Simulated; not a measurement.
The numbers below are computed, except where a source is named.
Neutral neptunium, configuration [Rn] 5f4 6d0.5 7s2 7d0.5 (fractional occupations, a model configuration). Code: a radial shooting solver on a logarithmic mesh with Libxc functionals. Model: scalar-relativistic Kohn-Sham, HCTH/407, spin-unpolarised, spherical densities, finite nucleus; Fermi nuclear charge, rms radius 5.7436 fm.

Normalised radial functions P(r) = r R(r), r in bohr:

r,6d
0.001903,0.0000
0.002269,0.0001
0.002728,0.0001
0.003253,0.0002
0.00391,0.0003
0.004662,0.0004
0.005604,0.0007
0.006683,0.0011
0.008033,0.0017
0.009579,0.0027
0.01151,0.0043
0.01373,0.0066
0.0165,0.0102
0.01968,0.0153
0.02365,0.0229
0.02843,0.0335
0.0339,0.0470
0.04075,0.0648
0.0486,0.0844
0.05841,0.1055
0.06965,0.1222
0.08372,0.1294
0.09984,0.1194
0.12,0.0844
0.1431,0.0261
0.172,-0.0531
0.2051,-0.1278
0.2465,-0.1766
0.294,-0.1697
0.3534,-0.0949
0.4214,0.0281
0.5065,0.1694
0.604,0.2647
0.726,0.2754
0.8657,0.1838
1.041,0.0022
1.251,-0.2183
1.492,-0.4141
1.793,-0.5603
2.138,-0.6244
2.57,-0.6146
3.064,-0.5516
3.683,-0.4520
4.392,-0.3413
5.279,-0.2326
6.295,-0.1506
7.567,-0.0868
9.023,-0.0438
10.85,-0.0174
12.93,-0.0059
15.55,-0.0015
18.54,-0.0003
22.28,0.0000
26.57,0.0000
31.94,0.0000
38.08,0.0000
45.78,0.0000

6d: eigenvalue -4.227 eV, 3 radial nodes at r = 0.153, 0.406, 1.04 bohr, <r> = 3.02 bohr, 90 % of the charge inside 4.73 bohr.

Run time: the run behind this took 0.54 s (wall time) on one thread (processor not recorded).
